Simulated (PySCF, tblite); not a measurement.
Isomers of C2H3ClNSi (doublet state), one GFN2-xTB conformer each. Single-point energies are computed at B3LYP/pcH-1 (PySCF, gas phase, no added dispersion term), electronic only. GFN2-xTB treats the open shell by occupation alone, and not every SCF solution was tested for stability.

Task: Rank them by B3LYP/pcH-1 energy, lowest first (kcal/mol).
A. `[N:1]#[C:2][SiH:3][CH2:4][Cl:5]` (doublet state) with C2–Si3–C4–Cl5 -176°
B. `[N:1]#[C:2][SiH2:3][CH:4][Cl:5]` (doublet state) with C2–Si3–C4–Cl5 180°

Result: A (0.0), B (3.9).

Neighbours under 5.0 kcal/mol apart (N#C[SiH]CCl and N#C[SiH2][CH]Cl) can change places with a better method, another conformer or zero-point energy. GFN2-xTB itself gives, in the same order: 0.0, 5.4. Both levels put the same isomer lowest.

Task: What happens when harmonic zero-point energies from GFN2-xTB frequencies are added?

Result: 
```csv
SMILES,ZPE (kcal/mol),electronic (kcal/mol),with ZPE (kcal/mol)
N#C[SiH]CCl,27.0,0.0,0.0
N#C[SiH2][CH]Cl,24.4,3.9,1.2
```

The zero-point energies span 2.6 kcal/mol. The order is unchanged.

Wall-clock times with 8 atoms in the input: PySCF (2 runs), 24 to 60 s each. They ran on one thread of Arm Neoverse V1 or Intel Xeon at 2.5 GHz. The hosts were shared, so the times are rough.
